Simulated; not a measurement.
Program: an electronic-structure code.

`[OH][GeH]([Cl])[CH2]Cl` at its PBE0-D4/def2-TZVP geometry, where that method's forces vanish. Charge 0, multiplicity 1.

| atom | x (Å) | y (Å) | z (Å) |
| --- | --- | --- | --- |
| O1 | 1.1746 | 0.9749 | 1.2686 |
| Ge2 | 0.4422 | 0.6151 | -0.2929 |
| Cl3 | 1.9450 | -0.2686 | -1.5708 |
| C4 | -0.9582 | -0.7436 | -0.1574 |
| Cl5 | -2.3345 | -0.0995 | 0.7628 |
| H6 | 1.6375 | 0.2277 | 1.6557 |
| H7 | -0.0164 | 1.9519 | -0.8688 |
| H8 | -0.5839 | -1.6305 | 0.3527 |
| H9 | -1.3063 | -1.0273 | -1.1498 |

For each bond, give half the difference of the two atoms' forces along it (eV/Å; positive pushes the atoms apart) under PBE-D4, r2SCAN-D4, B3LYP-D4, ωB97M-V in def2-TZVPP. (Estimate.)

The calculation gave: 
```
   bond  length (Å)  PBE-D4  r2SCAN-D4  B3LYP-D4  ωB97M-V
 O1–Ge2       1.762    0.39       0.06      0.23     0.11
  O1–H6       0.961    0.36       0.04     -0.04    -0.06
Ge2–Cl3       2.162    0.17       0.04      0.21     0.03
 Ge2–C4       1.956   -0.04      -0.01      0.06    -0.06
 Ge2–H7       1.526    0.02      -0.07     -0.13    -0.14
 C4–Cl5       1.776    0.20       0.24      0.38     0.21
  C4–H8       1.089    0.09      -0.05     -0.15    -0.09
  C4–H9       1.089    0.08      -0.06     -0.15    -0.09
```

B3LYP here is the variant with VWN-RPA as its local correlation; programs differ in this.

Wall-clock times of runs on this molecule (9 atoms): PBE-D4/def2-TZVPP single point, 3.2 s; PBE0-D4/def2-TZVPP single point, 5 s; r2SCAN-D4/def2-TZVPP single point, 6.5 s; B3LYP-D4/def2-TZVPP single point, 7.5 s; wB97M-V/def2-TZVPP single point, 17 s; PBE0-D4/def2-TZVP relaxation, 50 s. They ran on 4 threads of Arm Neoverse V1. The hosts were shared, and the program was a development build.
